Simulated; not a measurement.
Species: Ga2+. Configuration: [Ar] 3d10 4s0.5 4p0.5 (fractional occupations, a model configuration).

Calculated with a radial shooting solver on a logarithmic mesh with Libxc functionals: scalar-relativistic Kohn-Sham, LDA (Slater exchange, Perdew-Zunger correlation), spin-unpolarised, spherical densities, finite nucleus; Fermi nuclear charge, rms radius 3.9973 fm.

Energy parts (hartree):
part                       energy
total                 -1939.94583
kinetic                1972.18759
electron-nucleus      -4655.76031
Hartree                 815.70909
exchange-correlation    -72.08220

Orbitals (lengths in bohr, moments of r in powers of bohr):
| orbital | occ. | eigenvalue (hartree) | <r^4> | <1/r> |
|---|---|---|---|---|
| 1s | 2 | -376.0236 | 0.00002612 | 31.25 |
| 2s | 2 | -47.08389 | 0.005471 | 6.833 |
| 2p | 6 | -41.13769 | 0.004021 | 6.710 |
| 3s | 2 | -6.20142 | 0.3948 | 2.183 |
| 3p | 6 | -4.40889 | 0.5225 | 2.031 |
| 3d | 10 | -1.49021 | 1.695 | 1.662 |
| 4s | 0.5 | -0.99163 | 36.18 | 0.6357 |
| 4p | 0.5 | -0.67993 | 78.29 | 0.5211 |
| 5s | 0 | -0.34416 | 950.0 | 0.2773 |
| 4d | 0 | -0.31807 | 502.8 | 0.3280 |
| 5p | 0 | -0.25771 | 2003 | 0.2332 |
| 4f | 0 | -0.14816 | 4835 | 0.1653 |

The highest occupied level is 4p at -18.502 eV. The electron density at the nucleus is 2.839e+04 e/bohr^3 (large components only). Summed over all electrons, <r^2> = 18.77 bohr^2, which gives a Langevin (diamagnetic) susceptibility term of -14.9 x 10^-6 cm^3/mol.

The calculation behind this took 0.14 s on one thread (processor not recorded).
